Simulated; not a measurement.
CH$_{5}$FSeSi$_{2}$ (`F[Si@H]1C[Si@@H]1[SeH]`). Total charge 0; spin multiplicity 1.

```xyz
10

F     1.2699   -0.2250    2.5004
Si    1.0225   -0.1931    0.9218
C    -0.5028   -1.0375    0.2406
Si   -0.6706    0.8357   -0.1197
Se   -0.6736    1.6447   -2.2429
H     2.2960   -0.5042    0.2331
H    -0.3650   -1.7586   -0.5642
H    -1.2585   -1.3862    0.9465
H    -1.8046    1.4632    0.5979
H     0.6867    1.1612   -2.5136
```

Task: List the harmonic frequencies (cm⁻¹, unscaled) at PBE0-D4/def2-TZVP. (An estimate is asked.)

Result: The calculation gave: 65, 108, 122, 157, 230, 347, 400, 482, 555, 571, 627, 686, 776, 780, 794, 860, 883, 938, 1344, 2237, 2243, 2442, 3095, 3171.

Task: Is this a minimum?

Result: Yes, all 24 modes are real.

Task: Give the ideal-gas thermochemistry at 298.15 K and 1 bar (rigid rotor, harmonic oscillator; point group C1, symmetry number 1).

Result: Zero-point energy 143.0 kJ/mol; H(298) − E = 166.9 kJ/mol; entropy 381.5 J/(mol·K), of which translation 173.0, rotation 121.3, vibration 87.2; G(298) − E = 53.2 kJ/mol. Modes under 100 cm⁻¹ are hindered rotations or soft bends, so the harmonic entropy is rough.

Task: And at 400, 500, 600, 800 and 1000 K?

Result: 
```tsv
T (K)	H − E (kJ/mol)	S (J/mol/K)	G − E (kJ/mol)
400	180.6	420.9	12.3
500	195.8	454.6	-31.5
600	212.1	484.4	-78.5
800	247.5	535.2	-180.6
1000	285.5	577.5	-292.0
```

Task: Rotational constants (cm⁻¹)?

Result: 0.2188, 0.02363, 0.02308.

Wall-clock times of runs on this molecule (10 atoms): PBE0-D4/def2-TZVP relaxation, 24 s; PBE0-D4/def2-TZVP vibrational analysis, 86 s. They ran on 4 threads of AMD EPYC 9R45. The hosts were shared, so the times are rough. The program was a development build.
